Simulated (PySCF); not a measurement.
## Quadrupole couplings in `[OH][Au]<-[n]1ccc[nH]1`, C$_{3}$H$_{5}$AuN$_{2}$O

Geometry:
```
atom   x (Å)   y (Å)   z (Å)
 Au1   0.142  -0.030  -2.204
  N2   0.077   0.066  -0.175
  C3   1.019   0.368   0.716
  C4   0.497   0.290   2.017
  C5  -0.824  -0.083   1.849
  N6  -1.027  -0.204   0.524
  H7   2.020   0.628   0.377
  H8   1.015   0.480   2.954
  H9  -1.622  -0.267   2.564
 H10  -1.873  -0.455   0.028
 O11   0.160  -0.020  -4.149
 H12   0.532  -0.857  -4.450
```

Calculated values (PySCF 2.14.0): field gradients with picture change, PBE0/pcSseg-1 (x2c-TZVPall-2c with s functions decontracted on Au), two-component X2C with spin–orbit coupling (screened-nuclear two-electron part), no solvent, finite nuclei, PBE0-D3(BJ)/def2-SVP geometry.

Quadrupole moments (barn): 197Au 0.547, 17O -0.02558, 14N 0.02044. Density functionals give field gradients at transition metals only roughly, most of all for d10 centres.

(1) Give Vzz, the asymmetry η and eQq/h.

(2) Where would the pure NQR of 197Au at Au1 lie?

(3) What do the heavy atoms' gradients become without picture change?

## Answers

(1) 
| nucleus | atoms | Vzz (au) | η | eQq/h (MHz) |
| --- | --- | --- | --- | --- |
| 197Au | Au1 | -5.315 | 0.15 | -683.1 |
| 17O | O11 | -1.556 | 0.77 | 9.35 |
| 14N | N2 | 0.729 | 0.41 | 3.50 |
| 14N | N6 | -0.741 | 0.66 | -3.56 |

(2) I = 3/2: ν = ½|eQq/h|(1 + η²/3)^½ = 343 MHz, an estimate for the free molecule; solids mostly lie some per cent lower.

(3) 
```json
{"atoms": "Au1", "with picture change": "-5.315", "without": "-8.474"}
```

Vzz in au. Without picture change the untransformed operator acts on decoupled orbitals, whose amplitude near the nucleus is too large.

The PySCF run behind this (12 atoms in its input) took 8.4 min (wall time) on one thread of Arm Neoverse V1, with a peak memory of 1.7 GiB. The host was shared, so the time is rough.
